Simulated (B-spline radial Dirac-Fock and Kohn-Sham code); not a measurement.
Model: Dirac-Fock (average of configuration) total-energy differences with a finite nucleus, the Breit interaction including its frequency dependence, and self-energy and vacuum-polarisation corrections. Program: a radial finite-basis atomic code. Correlation energy is missing from these numbers.

Question: An atom or ion in its tabulated ground configuration has these computed binding energies (the last is its least bound level). Which is it?

| level | binding energy (eV) |
| --- | --- |
| 3p1/2 | 3321.6 |
| 3d5/2 | 2373.7 |
| 4p3/2 | 715.9 |
| 5s | 270.0 |
| 4f7/2 | 245.7 |
| 5p1/2 | 225.8 |
| 5d | 146.7 |

Answer: Au⁹⁺: Z = 79 with 70 electrons, [Xe] 4f14 5d2.

Question: Identify the element and charge state from the binding energies below (tabulated ground configuration; the least bound level is included).

```tsv
level	binding energy (eV)
1s	155925.6
2s	33053.4
2p3/2	25319.0
3p1/2	10392.9
3d3/2	8082.5
4d5/2	3655.2
4f	3290.4
```

Answer: Lr⁵⁶⁺: Z = 103 with 47 electrons, [Kr] 4d10 4f1. The hydrogen-like estimate √(E/Ry) = 107.1 for the K level lies 4.1 above Z (screening lowers it, relativity raises it); the outermost level, at 3290.4 eV, fixes the charge.

Question: An atom or ion in its tabulated ground configuration has these computed binding energies (the last is its least bound level). Which is it?

```tsv
level	binding energy (eV)
K	56101.4
L1	12560.7
L2	12148.1
L3	11383.4
M1	5103.0
```

Answer: Tb⁵³⁺: Z = 65 with 12 electrons, [Ne] 3s2. The hydrogen-like estimate √(E/Ry) = 64.2 for the K level lies 0.8 below Z (screening lowers it, relativity raises it); the outermost level, at 5103.0 eV, fixes the charge.

Question: Identify the element and charge state from the binding energies below (tabulated ground configuration; the least bound level is included).

| level | binding energy (eV) |
| --- | --- |
| M4 | 5699.8 |
| N3 | 1752.8 |
| N7 | 826.4 |
| O5 | 260.7 |
| P1 | 157.2 |
| P3 | 94.72 |
| P4,5 | 57.06 |

Answer: Sg⁵⁺: Z = 106 with 101 electrons, [Rn] 5f14 6d1.

Question: Identify the element and charge state from the binding energies below (tabulated ground configuration; the least bound level is included).

| level | binding energy (eV) |
| --- | --- |
| L3 | 8728.4 |
| M4 | 1594.8 |
| N1 | 555.1 |
| N4 | 270.3 |
| O1 | 127.8 |
| O2,3 | 94.92 |
| N6,7 | 82.35 |

Answer: Tm⁵⁺: Z = 69 with 64 electrons, [Kr] 4d10 4f11 5s2 5p5.
